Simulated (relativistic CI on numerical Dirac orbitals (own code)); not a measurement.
Radial Dirac CI calculation of Os7+: levels, rates and radial parameters.

Command:

```sh
python run_levels.py task.json out
```

Input:

```
atom Os  Z=76  charge=7  electrons=69
nucleus A=192  rms_radius_fm=5.4126
hamiltonian dirac-coulomb  breit=on  qed=on  c_scale=1
orbitals kli  potential=per-configuration
slater_scale 1
correlation none
mixing on
configurations
  [Xe] 4f14 5d
  [Xe] 4f14 6s
  [Xe] 4f14 5f
  [Xe] 4f14 6p
  [Kr] 4d10 4f14 5s2 5p5 5d2
  [Xe] 4f14 5g
  [Kr] 4d10 4f14 5s2 5p4 5d3
  [Xe] 4f14 6d
  [Xe] 4f14 7s
  [Xe] 4f12 5d3
  [Kr] 4d10 4f14 5s 5p6 5d2
  [Kr] 4d10 4f14 5s2 5p5 5d 5f
  [Xe] 4f14 7p
  [Xe] 4f13 5d2
  [Kr] 4d10 4f14 5s2 5p5 6s2
  [Xe] 4f14 6f
  [Xe] 4f14 7d
  [Kr] 4d10 4f14 5s2 5p5 5d 6s
  [Xe] 4f14 8s
  [Xe] 4f13 6s2
  [Kr] 4d10 4f14 5s2 5p5 5d 5g
  [Xe] 4f14 8p
  [Kr] 4d10 4f14 5s2 5p5 6s 6p
  [Xe] 4f13 5d 6s
  [Xe] 4f13 6s 6p
  [Kr] 4d10 4f14 5s2 5p5 5d 6p
  [Kr] 4d10 4f14 5s 5p6 5d 5f
  [Kr] 4d10 4f13 5s2 5p5 5d3
  [Kr] 4d10 4f14 5s2 5p5 6p2
  [Kr] 4d10 4f14 5s2 5p5 5f 6s
  [Kr] 4d10 4f14 5p6 5d3
  [Xe] 4f13 5d 6p
  [Xe] 4f13 6p2
  [Kr] 4d10 4f14 5s2 5p5 5f 6p
  [Kr] 4d10 4f14 5s 5p6 6s2
  [Xe] 4f13 5f 6p
  [Kr] 4d10 4f14 5s2 5p5 5d 6d
  [Kr] 4d10 4f14 5s2 5p5 5g 6s
  [Kr] 4d10 4f14 5s2 5p4 5d2 6p
  [Kr] 4d10 4f14 5s2 5p5 5f2
end
```

Hardware: one thread of Neoverse-V1, on a shared host. Rates were computed among at most 60 levels.

**Question.** How large is the problem, and how long does it take?

**Answer.** 4413 determinants at the lowest M give 4413 levels; 389 SCF iterations in all; about 7.3 s of CPU and 0.19 GiB at the peak.
